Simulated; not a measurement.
The nuclear charge of the einsteinium ion Es2+ is varied continuously with 97 electrons held in [Rn] 5f11. Calculated with a radial shooting solver on a logarithmic mesh with Libxc functionals: Dirac Kohn-Sham, PBEsol, spin-unpolarised, spherical densities, finite nucleus; open shells fill j = l - 1/2 first; Fermi nuclear charge, rms radius 5.85 fm (estimated from 0.836 A^(1/3) + 0.57 fm). By the Hellmann-Feynman theorem dE/dZ = E(electron-nucleus)/Z, the electronic potential at the nucleus (averaged over a nucleus of fixed radius).

| Z | E (hartree) | E(electron-nucleus)/Z (hartree) | HOMO | e(HOMO) (eV) | <r> HOMO (bohr) |
|---|---|---|---|---|---|
| 98 | -33067.5088 | -884.958 | 5f7/2 | -5.176 | 1.320 |
| 98.25 | -33289.2804 | -889.217 | 5f7/2 | -8.014 | 1.271 |
| 98.5 | -33512.1181 | -893.487 | 5f7/2 | -11.114 | 1.232 |
| 98.75 | -33736.0254 | -897.773 | 5f7/2 | -14.428 | 1.199 |
| 99 | -33961.0061 | -902.075 | 5f7/2 | -17.929 | 1.171 |
| 99.25 | -34187.0644 | -906.394 | 5f7/2 | -21.598 | 1.145 |
| 99.5 | -34414.2046 | -910.731 | 5f7/2 | -25.422 | 1.122 |
| 99.75 | -34642.4313 | -915.086 | 5f7/2 | -29.391 | 1.101 |
| 100 | -34871.7493 | -919.461 | 5f7/2 | -33.496 | 1.081 |

The central difference of E at Z = 99 is -902.078 hartree, to compare with the third column; the second derivative is -17.2 hartree.

Run times: 9 timed runs behind this took 0.26 to 0.27 s of wall time each (median 0.26 s), on one thread (processor not recorded).
